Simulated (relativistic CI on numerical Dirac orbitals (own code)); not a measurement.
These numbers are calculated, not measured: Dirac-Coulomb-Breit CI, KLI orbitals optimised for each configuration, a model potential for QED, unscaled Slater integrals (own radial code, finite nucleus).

The strongest absorption lines from the ground level of an ion, among the configurations computed and to levels below about 1020 eV (vacuum wavelength in Å, gf): 12.252 (0.031), 12.256 (0.46), 14.656 (0.03), 14.681 (0.01), 15.057 (0.25), 15.072 (0.46), 15.136 (0.0051), 15.269 (0.11).

(1) Which ion is it?
A. Fl⁵⁴⁺
B. No⁴²⁺
C. Sg⁴⁸⁺
D. Sg⁴⁶⁺

Results:

(1) D. Sg⁴⁶⁺ has 60 electrons and the ground level 4d10.4f14 1S_0; the strongest line goes to 4d9.4f14.5p 3D°_1. The pattern of lines fixes the number of electrons, and along that sequence the line energies rise steadily with the charge (about as its square where n changes within one kind of shell, about linearly where n is kept but much faster in heavy ions where fine structure, which grows about as Z⁴, sets the gap, and irregularly where shells cross), which fixes Z. Configurations outside the model, such as inner-shell arrays, can give stronger lines. At this charge energies of transitions that change n are usually good to better than 1 %, and those within a shell (Δn = 0) to a few per cent.

LS names give the leading component of a level, which can be under half, so a name can repeat, a term be missing and a line seem to break the LS rules.

Cost: the calculation behind this took 2.5 s on one thread (processor not recorded).
